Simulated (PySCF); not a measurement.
Cartesian coordinates in Å; atom numbers follow the order of the lines, from 1:
```xyz
15

Hf   -0.287    0.452   -1.302
C     0.879   -0.710    0.620
O     1.958   -1.461    0.363
C     0.943    0.686    0.842
C    -0.387    1.150    1.051
C    -1.263    0.050    0.926
C    -0.485   -1.102    0.631
H     1.691   -2.274   -0.085
H     1.855    1.278    0.861
H    -0.678    2.180    1.255
H    -2.348    0.080    1.008
H    -0.862   -2.109    0.458
Cl    1.251    2.058   -2.083
Cl   -2.430    1.175   -1.967
Cl    0.130   -1.531   -2.534
```

Geometry: PBE0-D3(BJ)/def2-SVP; GIAO shifts from PySCF, gas phase, scalar relativity only through the core potential, averaged over equivalent atoms.

At PBE0/pcSseg-1 (def2-TZVP on Hf) (239 basis functions, 75 s wall time on 1 thread of an Arm Neoverse V1, shared host):
```json
{"atoms": "C2", "δ (ppm)": "152.9"}
{"atoms": "C5/C6", "δ (ppm)": "113.4"}
{"atoms": "C4/C7", "δ (ppm)": "105.1"}
{"atoms": "O3", "δ (ppm)": "110.7"}
{"atoms": "H10/H11", "δ (ppm)": "6.23"}
{"atoms": "H9/H12", "δ (ppm)": "6.01"}
{"atoms": "H8", "δ (ppm)": "4.20"}
{"atoms": "Cl13/Cl14/Cl15", "δ (ppm)": "356.0"}
```

Chemical shifts δ = σref − σ; 13C (σ = 184.41 ppm) and 1H (σ = 31.27 ppm) against TMS; 17O (σ = 334.56 ppm) against H2O; 35Cl (σ = 943.27 ppm) against HCl, all at this level.

Question: Estimate the result of repeating the calculation with B3LYP/pcSseg-1 (def2-TZVP on Hf).

Answer: 
```tsv
atoms	δ at B3LYP/pcSseg-1 (def2-TZVP on Hf)	change
C2	154.8	+1.9
C5/C6	114.3	+0.9
C4/C7	105.9	+0.8
O3	114.1	+3.4
H10/H11	6.12	-0.11
H9/H12	5.90	-0.11
H8	4.13	-0.07
Cl13/Cl14/Cl15	367.8	+11.8
```

References, each an isolated molecule treated in the same way: 13C (179.24 ppm) and 1H (31.38 ppm) against TMS; 17O (334.04 ppm) vs H2O; HCl for 35Cl (930.46 ppm).

The largest change is at Cl13/Cl14/Cl15 (chlorine bonded to Hf). Cost: 239 basis functions, 65 s wall time on 1 thread of an Arm Neoverse V1, shared host. The order of the carbon signals is the same at both levels.

Hf is described by an effective core potential, so it has no shielding of its own here; spin–orbit effects on the atoms bonded to it, which can be large, are absent, and the values of these neighbours are rough. The averaged Cl atoms aren't alike in the static structure (σ from 564 to 624 ppm); the average presumes fast exchange among these sites. Experimental scales use liquid or dissolved standards, which lie at an offset from isolated H2O (liquid H2O: subtract about 36 ppm).
